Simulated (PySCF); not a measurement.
Two species compared at the same levels of theory.

First species: C6H11FSSi.
InChI=1S/C6H11FSSi/c1-4-5(7)6(4)2-9-3-8-6/h4-5H,2-3,9H2,1H3/t4-,5+,6+/m1/s1

Second species: C4H13ClSi3.
SMILES: `C=C(C)C[SiH2][SiH2][SiH2]Cl`

Levels: PBE0/pcSseg-1 for HOMO energy, LUMO energy and HOMO–LUMO gap. Geometries: GFN2-xTB. Each species is one conformer at its optimised geometry, gas phase, non-relativistic unless stated; the electronic structure was computed with PySCF and density fitting.

The conformers computed, where there is a choice (atom-mapped SMILES and torsion angles):
- `[CH2:1]=[C:2]([CH3:3])[CH2:4][SiH2:5][SiH2:6][SiH2:7][Cl:8]`: C1–C2–C4–Si5 -97°, C2–C4–Si5–Si6 51°, C4–Si5–Si6–Si7 61°, Si5–Si6–Si7–Cl8 173°

The conformers of `C[C@@H]1[C@H](F)[C@]12C[SiH2]CS2` aren't listed.

Values for the first species:

```
HOMO energy   : -6.32 eV
LUMO energy   : 0.18 eV
HOMO–LUMO gap : 6.50 eV
```

(1) Estimate the same properties for the second species, and the change in each.

Answers

(1) 
```
     property     first    second  second less first
  HOMO energy  -6.32 eV  -7.10 eV           -0.78 eV
  LUMO energy   0.18 eV  -0.91 eV           -1.09 eV
HOMO–LUMO gap   6.50 eV   6.19 eV           -0.31 eV
```

Run times: of two timed runs behind this (PBE0/pcSseg-1 NMR shielding; inputs of 20 to 21 atoms), the shorter took 46 s of wall time and the longer 1.9 min, on one thread of Arm Neoverse N1 or Arm Neoverse V2. The hosts were shared, so the times are rough.
